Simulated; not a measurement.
Values are calculated unless marked as measured or tabulated.
Neutral antimony, configuration [Kr] 4d10 5s1 5p3 6s1 (not the ground configuration). Code: a radial shooting solver on a logarithmic mesh with Libxc functionals. Model: Dirac Kohn-Sham, PBE, spin-unpolarised, spherical densities, finite nucleus; open shells are shared between the two j in proportion to 2j + 1; Fermi nuclear charge, rms radius 4.6802 fm.

Normalised radial functions P(r) = r R(r) (large component), r in bohr:

r           4d3/2
0.004814   0.0002
0.00663    0.0006
0.009057   0.0013
0.01247    0.0030
0.01704    0.0069
0.02347    0.0156
0.03206    0.0336
0.04415    0.0707
0.0608     0.1394
0.08306    0.2485
0.1144     0.3987
0.1563     0.5365
0.2152     0.5618
0.2963     0.3395
0.4049    -0.1429
0.5575    -0.7235
0.7617    -1.0591
1.049     -0.9870
1.445     -0.6415
1.973     -0.3018
2.718     -0.0941
3.713     -0.0184
5.113     -0.0018
6.985     -0.0001
9.619     0.0000
13.25     0.0000
18.1      0.0000

4d3/2: eigenvalue -39.632 eV, 1 radial node at r = 0.374 bohr, <r> = 1.02 bohr, 90 % of the charge inside 1.57 bohr.

Time and hardware: the calculation behind this needed 0.18 s of wall time on one thread (processor not recorded).
